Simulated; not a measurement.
lithium fluoride (FLi), singlet, geometry from GFN2-xTB (such geometries of metal compounds can be far from the true shape).

Input for the program:
Input:
```yaml
crystal:
  periodic: [false, false, false]
  atoms:
    - {symbol: Li, position_ang: [-0.00000000, -0.00000000, -1.14043347]}
    - {symbol: F, position_ang: [0.00000000, 0.00000000, 0.38014449]}
basis:
  gaussian:
    orbitals: cc-pVTZ
hamiltonian:
  xc: b3lyp
accuracy: high
```

Task: What does this run give for the total energy, number of basis functions?

Result: 
total energy: -107.4713 Eh
number of basis functions: 60
